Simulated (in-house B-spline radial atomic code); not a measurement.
# The californium ion Cf⁺: [Xe] 4f14 5d10 5f10 6s2 6p5 7s2 (an excited or competing configuration)

All numbers are computed (Dirac-Hartree-Fock, average of configuration; Fermi nucleus of rms radius 5.84348 fm) with an all-electron radial atomic-structure program (B-spline basis), not measured.

Effective charges: Z_r = [3n² - l(l+1)]/(2<r>) from the radius, Z_e = n√(-2ε) from the energy, and Slater's rules. Values are occupation-weighted means over j. An effective charge above Z reflects the relativistic contraction of the inner shells.

```
shell  electrons   ε (eV)  <r> (bohr)     Z_r    Z_e  Slater
   1s          2  -135990      0.0124  120.96  99.97   97.70
   2s          2   -26237     0.05115  117.31  87.83   93.85
   2p          6   -21819     0.04843  103.25  80.09   93.85
   3s          2  -6853.7      0.1335  101.13  67.33   86.75
   3p          6  -5610.2      0.1382   90.48  60.92   86.75
   3d         10    -4410      0.1279   82.07  54.01   76.85
   4s          2  -1864.9      0.2885   83.18  46.83   70.25
   4p          6  -1447.7      0.3105   74.07  41.26   70.25
   4d         10  -996.23      0.3238   64.85  34.23   58.85
   4f         14  -564.42      0.3156   57.04  25.76   47.45
   5s          2  -449.21      0.5943   63.10  28.73   40.35
   5p          6  -312.42      0.6664   54.77  23.96   40.35
   5d         10  -156.75      0.7789   44.29  16.97   26.85
   6s          2  -77.315       1.314   41.09  14.30   12.10
   6p          5   -42.26       1.623   32.66  10.57   12.10
   5f         10  -21.996       1.141   27.60   6.36   16.85
   7s          2  -12.312       3.581   20.53   6.66    3.70
```

The least bound orbital is 7s1/2 at -12.31 eV, and it is also the most diffuse (<r> = 3.581 bohr). The part-filled 6p shell lies below the filled 7s shell in orbital energy.

Spin-orbit splittings of the orbital energies (j = l + 1/2 above j = l - 1/2 when positive): 2p 5271 eV, 3p 1246 eV, 3d 241.4 eV, 4p 339 eV, 4d 61.22 eV, 4f 16.57 eV, 5p 85.28 eV, 5d 13.04 eV, 6p 14.54 eV, 5f 1.702 eV.

For the 1s electron the small component carries 14.8 % of the norm, the zero-frequency Breit interaction raises the level by 639.2 eV, self-energy by 455.3 eV, and vacuum polarisation lowers it by 125.2 eV.

Run time: the calculation behind this took 2.2 s on one thread (processor not recorded).
